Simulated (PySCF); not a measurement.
Isomers of C5H14SSi.

All values: PBE0/pcSseg-1 (PySCF) at GFN2-xTB geometries, gas phase, one conformer each.

**Question.** Rank by LUMO energy, highest first.
A. `[CH3:1][C:2]([CH3:3])([CH3:4])[CH2:5][S:6][SiH3:7]` with C2–C5–S6–Si7 180°
B. `[CH3:1][CH2:2][C@H:3]([CH2:4][SiH3:5])[S:6][CH3:7]` with C1–C2–C3–C4 -175°, C2–C3–C4–Si5 74°, C2–C3–S6–C7 64°
C. `[CH3:1][CH2:2][SiH:3]([CH2:4][CH3:5])[S:6][CH3:7]` with C1–C2–Si3–C4 -56°, C2–Si3–C4–C5 -174°, C2–Si3–S6–C7 -55°

**Answer.** B (0.73 eV), C (0.60 eV), A (0.27 eV).

**Question.** Rank by the highest IAO charge on any atom, highest value first.
A. `[CH3:1][SiH2:2][CH2:3][C@H:4]([CH3:5])[CH2:6][SH:7]` with C1–Si2–C3–C4 -48°, Si2–C3–C4–C5 -63°, C3–C4–C6–S7 -173°, C4–C6–S7–H 61°
B. `[CH3:1][C:2]([CH3:3])([CH3:4])[CH2:5][S:6][SiH3:7]` with C2–C5–S6–Si7 180°
C. `[CH3:1][CH2:2][SiH:3]([CH2:4][CH3:5])[S:6][CH3:7]` with C1–C2–Si3–C4 -56°, C2–Si3–C4–C5 -174°, C2–Si3–S6–C7 -55°
D. `[CH3:1][CH2:2][C@H:3]([CH2:4][SiH3:5])[S:6][CH3:7]` with C1–C2–C3–C4 -175°, C2–C3–C4–Si5 74°, C2–C3–S6–C7 64°

**Answer.** C (+0.829 e), A (+0.758 e), D (+0.595 e), B (+0.549 e).

**Question.** Rank by the lowest IAO charge on any atom, highest value first.
A. `[CH3:1][SiH2:2][CH2:3][C@H:4]([CH3:5])[CH2:6][SH:7]` with C1–Si2–C3–C4 -48°, Si2–C3–C4–C5 -63°, C3–C4–C6–S7 -173°, C4–C6–S7–H 61°
B. `[CH3:1][CH2:2][SiH:3]([CH2:4][CH3:5])[S:6][CH3:7]` with C1–C2–Si3–C4 -56°, C2–Si3–C4–C5 -174°, C2–Si3–S6–C7 -55°
C. `[CH3:1][C:2]([CH3:3])([CH3:4])[CH2:5][S:6][SiH3:7]` with C2–C5–S6–Si7 180°

**Answer.** C (-0.419 e), B (-0.538 e), A (-0.717 e).

All values together:

```csv
SMILES,μ (D),HOMO (eV),LUMO (eV),lowest IAO charge (e),highest IAO charge (e),lowest Hirshfeld charge (e),highest Hirshfeld charge (e)
CCSCCC[SiH3],1.48,-6.33,0.78,-0.537 (C),+0.601 (Si),-0.162 (C),+0.313 (Si)
CC[C@H](C[SiH3])SC,1.56,-6.25,0.73,-0.534 (C),+0.595 (Si),-0.162 (C),+0.316 (Si)
CC[SiH](CC)SC,1.77,-6.55,0.60,-0.538 (C),+0.829 (Si),-0.159 (C),+0.339 (Si)
C[SiH2]C[C@H](C)CS,1.54,-6.76,0.62,-0.717 (C),+0.758 (Si),-0.212 (C),+0.346 (Si)
CC(C)(C)CS[SiH3],1.53,-6.71,0.27,-0.419 (C),+0.549 (Si),-0.124 (C),+0.292 (Si)
```

Conformers: `[CH3:1][CH2:2][S:3][CH2:4][CH2:5][CH2:6][SiH3:7]` with C1–C2–S3–C4 65°, C2–S3–C4–C5 65°, S3–C4–C5–C6 61°, C4–C5–C6–Si7 -176°; `[CH3:1][CH2:2][C@H:3]([CH2:4][SiH3:5])[S:6][CH3:7]` with C1–C2–C3–C4 -175°, C2–C3–C4–Si5 74°, C2–C3–S6–C7 64°; `[CH3:1][CH2:2][SiH:3]([CH2:4][CH3:5])[S:6][CH3:7]` with C1–C2–Si3–C4 -56°, C2–Si3–C4–C5 -174°, C2–Si3–S6–C7 -55°; `[CH3:1][SiH2:2][CH2:3][C@H:4]([CH3:5])[CH2:6][SH:7]` with C1–Si2–C3–C4 -48°, Si2–C3–C4–C5 -63°, C3–C4–C6–S7 -173°, C4–C6–S7–H 61°; `[CH3:1][C:2]([CH3:3])([CH3:4])[CH2:5][S:6][SiH3:7]` with C2–C5–S6–Si7 180°.

Run times: 5 timed runs behind this (PBE0/pcSseg-1 NMR shielding; inputs of 21 atoms) needed 29 s to 1.9 min of wall time each (median 55 s), on one thread of various Arm Neoverse and Intel Xeon processors. The hosts were shared with other jobs.
